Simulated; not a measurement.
Input file for C₄H₁₁CdN (`C[CH2][Cd][N](C)C`):

```yaml
crystal:
  periodic: [false, false, false]
  atoms:
    - {symbol: C, position_ang: [2.523719, -2.163562, -0.363587]}
    - {symbol: C, position_ang: [2.461823, -0.644957, -0.253220]}
    - {symbol: Cd, position_ang: [0.529014, 0.163186, -0.031760]}
    - {symbol: N, position_ang: [-1.274728, 1.027441, 0.182879]}
    - {symbol: C, position_ang: [-2.149319, 1.287028, -0.924529]}
    - {symbol: C, position_ang: [-1.968160, 1.082116, 1.437715]}
    - {symbol: H, position_ang: [3.555922, -2.514270, -0.477035]}
    - {symbol: H, position_ang: [1.963066, -2.535700, -1.224818]}
    - {symbol: H, position_ang: [2.114059, -2.656517, 0.521697]}
    - {symbol: H, position_ang: [3.051137, -0.296372, 0.599719]}
    - {symbol: H, position_ang: [2.901502, -0.176297, -1.138334]}
    - {symbol: H, position_ang: [-2.977929, 0.559823, -1.002653]}
    - {symbol: H, position_ang: [-1.609146, 1.265788, -1.875589]}
    - {symbol: H, position_ang: [-2.616324, 2.283563, -0.842540]}
    - {symbol: H, position_ang: [-1.290559, 0.905790, 2.278269]}
    - {symbol: H, position_ang: [-2.429384, 2.071663, 1.598968]}
    - {symbol: H, position_ang: [-2.784715, 0.341265, 1.514829]}
basis:
  gaussian: {orbitals: def2-TZVPP}
correlation: {method: ccsd_t, frozen_orbitals: {C: 1, Cd: 4, H: 0, "N": 1}}
output: {orbitals: {seedname: orbitals}}
```

```sh
$ dft run in.yaml --threads 2 --pin off --events-out ev --progress --plain --backend cuda
```

The program prints (abridged):

```
Functional definition: HF
2178 factors; integrals over basis functions are off by at most 1.1e-3 eV
mean field evaluation 1: about -10312.7396 eV, gradient 4.8e1 eV
mean field evaluation 2: about -10313.2092 eV, gradient 4.8e1 eV
mean field evaluation 4: about -10318.8744 eV, gradient 6.1e0 eV
mean field evaluation 8: about -10318.9834 eV, gradient 4.0e-1 eV
mean field evaluation 16: about -10318.9844 eV, gradient 2.0e-6 eV
mean field -10318.98435112 eV, -379.2156804450 hartree, gradient 2.0e-6 eV, S^2 0.000000; 0 other end points of the search recorded, 0 dependent functions left out
9 core orbitals not correlated: weight in the atoms' cores, before any rotation towards them, 1.000 or more for the frozen orbitals, at most 0.000 for the correlated occupied ones
reference -10318.98435112 eV, -379.2156804450 hartree; 22, 22 occupied and 334, 334 virtual orbitals, 2178 factors
second order -37.82251160 eV of doubles, -0.00000000 eV of singles
cycle   1  -37.23804552 eV  change    5.8e-1 eV  update   1.3e-1
cycle   2  -38.07590906 eV  change   -8.4e-1 eV  update   3.9e-2
cycle   3  -38.27713017 eV  change   -2.0e-1 eV  update   2.4e-2
cycle   4  -38.25740508 eV  change    2.0e-2 eV  update   8.1e-3
cycle   5  -38.25076029 eV  change    6.6e-3 eV  update   4.8e-3
cycle   6  -38.25372889 eV  change   -3.0e-3 eV  update   1.9e-3
cycle   7  -38.25329486 eV  change    4.3e-4 eV  update   7.8e-4
cycle   8  -38.25280612 eV  change    4.9e-4 eV  update   2.8e-4
cycle   9  -38.25292517 eV  change   -1.2e-4 eV  update   1.4e-4
cycle  10  -38.25302936 eV  change   -1.0e-4 eV  update   5.4e-5
cycle  11  -38.25295569 eV  change    7.4e-5 eV  update   2.2e-5
cycle  12  -38.25298117 eV  change   -2.5e-5 eV  update   1.1e-5
perturbative correction -1.50673638 eV, -0.0553715407 hartree
Total energy: -10358.74406867 eV, -380.6768231148 hartree
```

Hardware: 2 threads of an AMD EPYC 7R13 on a shared host and a share of an NVIDIA H100 80 GB. Wall time 15 s, peak host memory 0.86 GiB.

The correlation energy is -39.760 eV, 3.8 % of it from (T); the T1 diagnostic reads 0.0132.
